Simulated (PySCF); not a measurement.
**No⁹³⁺: ionisation energy**

No⁹³⁺ [He] 2s2 2p5 [2p1/2^2 2p3/2^3, M_J = 3/2] → No⁹⁴⁺ [He] 2s2 2p4 [2p1/2^2 2p3/2^2, M_J = 2], as a difference of total energies. Calculation: PySCF 2.14, in an uncontracted even-tempered set (16 s from 100 bohr⁻², ratio 2.4; 14 p from 130 bohr⁻², ratio 2.4; 5 d from 430 bohr⁻², ratio 2.6; 4 f from 650 bohr⁻², ratio 2.6); the two-component X2C-1e Hamiltonian. Correlated levels: nothing frozen; the 26 highest virtual spinors dropped. "Screened" scales the spin-orbit matrix elements by Boettger's factors to mimic the two-electron term; Breit and QED terms are absent.

```json
{"method": "GHF (spin-free)", "ionisation energy (eV)": "33844.1"}
{"method": "GMP2 (spin-free)", "ionisation energy (eV)": "33846.1"}
{"method": "GHF (screened spin-orbit)", "ionisation energy (eV)": "32218.4"}
{"method": "GMP2 (screened spin-orbit)", "ionisation energy (eV)": "32220.3"}
```

For this ion Breit and QED terms and the two-electron picture change, all absent here, outweigh the correlation shift from GHF to GMP2.

The spin-free rows relax to the high-spin LS determinant and lack the spin-orbit shift.

The labels give the starting determinants; with spin-orbit coupling the two ends relaxed to ⟨J²⟩ = 3.75, ⟨L²⟩ = 2.12, ⟨S²⟩ = 0.87 and ⟨J²⟩ = 6.00, ⟨L²⟩ = 3.40, ⟨S²⟩ = 1.42.

For comparison: 32200 ± 400 eV (theoretical estimate listed by NIST; NIST Atomic Spectra Database, ionization energies).
